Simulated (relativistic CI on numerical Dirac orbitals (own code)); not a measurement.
**One change at a time: Hs LXXIII**

Base calculation: Dirac-Coulomb-Breit CI, orbitals from a KLI potential per configuration, QED by a radiative potential, unscaled Slater integrals.

Configuration list (outside the closed core [Ar] 3d10): 4s2.4p6, 4s2.4p5.4d, 4s2.4p5.4f, 4s.4p6.4d, 4s.4p6.4f, 4s2.4p5.5s, 4p6.4d.4f, 4p6.4d2, 4p5.4d3, 4p5.4d2.4f, 4p5.4d2.5s, 4p6.4f2, 4p5.4d.4f2, 4p5.4f3, 4p5.4f2.5s. Double excitations out of closed p, d and f shells are left out; levels of such configurations are missing from the list, as are those of other unlisted configurations, and high levels can miss mixing partners.

The lowest level and the first level of each name with at least 55 % of one term (blank where a level has no safe partner in the second run):

| Level | Base (eV) | Shift (eV) |
| --- | --- | --- |
| 4s2.4p6 1S_0 | 0.00 | 0.00 |
| 4s2.4p5.4d 3P°_0 | 275.46 | -0.24 |
| 4s2.4p5.4d 3P°_1 | 286.20 | -0.24 |
| 4s2.4p5.4d 3F°_4 | 419.89 | -0.24 |
| 4s2.4p5.4d 3D°_3 | 433.29 | -0.24 |
| 4s2.4p5.4d 1P°_1 | 463.71 | -0.24 |
| 4s2.4p5.4f 3D_1 | 751.18 | -0.63 |
| 4s2.4p5.4f 3G_5 | 800.12 | -0.63 |
| 4s2.4p5.4f 3F_4 | 811.84 | -0.63 |
| 4s2.4p5.4f 1D_2 | 812.38 | -0.64 |
| 4s2.4p5.4d 3F°_2 | 1032.78 | -0.23 |
| 4s.4p6.4d 3D_1 | 1263.35 | -0.29 |
| 4s.4p6.4d 3D_2 | 1269.63 | -0.29 |
| 4s.4p6.4d 3D_3 | 1398.82 | -0.28 |

At this charge energies of transitions that change n are usually good to better than 1 %, and those within a shell (Δn = 0) to a few per cent.

(1) One thing was changed in a second run, which moved the levels as shown. Which?
A. QED terms removed
B. configuration mixing switched off
C. Breit term removed
D. one mean potential for all configurations
E. P86 correlation estimate

## Answers

(1) D. One mean potential for all configurations. One potential for all configurations removes the relaxation of the orbitals, which moves whole configurations and changes the integrals a little.

LS names give the leading component of a level, which can be under half, so a name can repeat, a term be missing and a line seem to break the LS rules.

Of two timed runs behind this, the shorter needed 1.5 s of wall time and the longer 2 s, on one thread of Arm Neoverse N1. The hosts were shared with other jobs, which can slow a run.
